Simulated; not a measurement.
Values are calculated unless marked as measured or tabulated.
Db2+, configuration [Hg] 5f14 6p4 6d2 7s1 6f2 (not the ground configuration).

Level of theory: Dirac Kohn-Sham, LDA (Slater exchange, Perdew-Wang correlation), spin-unpolarised, spherical densities, point nucleus; open shells are shared between the two j in proportion to 2j + 1 (a radial shooting solver on a logarithmic mesh with Libxc functionals).

Energy parts (hartree):
total: -39768.4450
kinetic: 53846.1475
electron-nucleus: -107369.0076
Hartree: 14351.9365
exchange-correlation: -597.5213

Orbitals (lengths in bohr, moments of r in powers of bohr; r(max) is where P^2 peaks):
| orbital | occ. | eigenvalue (hartree) | r(max) | small-component weight |
|---|---|---|---|---|
| 1s1/2 | 2 | -5943.611 | 0.006171 | 1.76e-01 |
| 2s1/2 | 2 | -1172.125 | 0.03897 | 4.27e-02 |
| 2p1/2 | 2 | -1133.965 | 0.02652 | 4.29e-02 |
| 2p3/2 | 4 | -855.1981 | 0.03736 | 3.38e-02 |
| 3s1/2 | 2 | -308.7516 | 0.1113 | 1.49e-02 |
| 3p1/2 | 2 | -291.6252 | 0.1021 | 1.49e-02 |
| 3p3/2 | 4 | -225.1990 | 0.1233 | 1.22e-02 |
| 3d3/2 | 4 | -199.9656 | 0.09369 | 1.21e-02 |
| 3d5/2 | 6 | -187.7748 | 0.09904 | 1.15e-02 |
| 4s1/2 | 2 | -85.52998 | 0.2465 | 5.68e-03 |
| 4p1/2 | 2 | -77.57704 | 0.2416 | 5.57e-03 |
| 4p3/2 | 4 | -59.14452 | 0.2811 | 4.53e-03 |
| 4d3/2 | 4 | -47.13261 | 0.2673 | 4.31e-03 |
| 4d5/2 | 6 | -43.97813 | 0.2779 | 4.09e-03 |
| 4f5/2 | 6 | -28.14131 | 0.2294 | 3.74e-03 |
| 4f7/2 | 8 | -27.24026 | 0.2339 | 3.65e-03 |
| 5s1/2 | 2 | -21.48581 | 0.4962 | 2.06e-03 |
| 5p1/2 | 2 | -18.11808 | 0.5044 | 1.95e-03 |
| 5p3/2 | 4 | -13.10516 | 0.5815 | 1.53e-03 |
| 5d3/2 | 4 | -8.31721 | 0.6088 | 1.30e-03 |
| 5d5/2 | 6 | -7.58971 | 0.6321 | 1.21e-03 |
| 5f5/2 | 6 | -2.16676 | 0.7152 | 7.63e-04 |
| 5f7/2 | 8 | -2.04077 | 0.7301 | 7.29e-04 |
| 6s1/2 | 2 | -4.31405 | 1.018 | 5.41e-04 |
| 6p1/2 | 1.33333 | -3.22874 | 1.087 | 4.55e-04 |
| 6p3/2 | 2.66667 | -2.32425 | 1.286 | 3.22e-04 |
| 6d3/2 | 0.8 | -1.11721 | 1.591 | 1.84e-04 |
| 6d5/2 | 1.2 | -1.03991 | 1.669 | 1.67e-04 |
| 6f5/2 | 0.857143 | -0.28697 | 3.579 | 3.20e-05 |
| 6f7/2 | 1.14286 | -0.28396 | 3.643 | 3.15e-05 |
| 7s1/2 | 1 | -1.03457 | 2.295 | 1.12e-04 |

The highest occupied level is 6f7/2 at -7.727 eV. Summed over all electrons, <r^2> = 92.56 bohr^2, which gives a Langevin (diamagnetic) susceptibility term of -73.3 x 10^-6 cm^3/mol. The density falls to 0.001 e/bohr^3 at r = 5.26 bohr.

Time and hardware: the run behind this took 0.29 s (wall time) on one thread (processor not recorded).
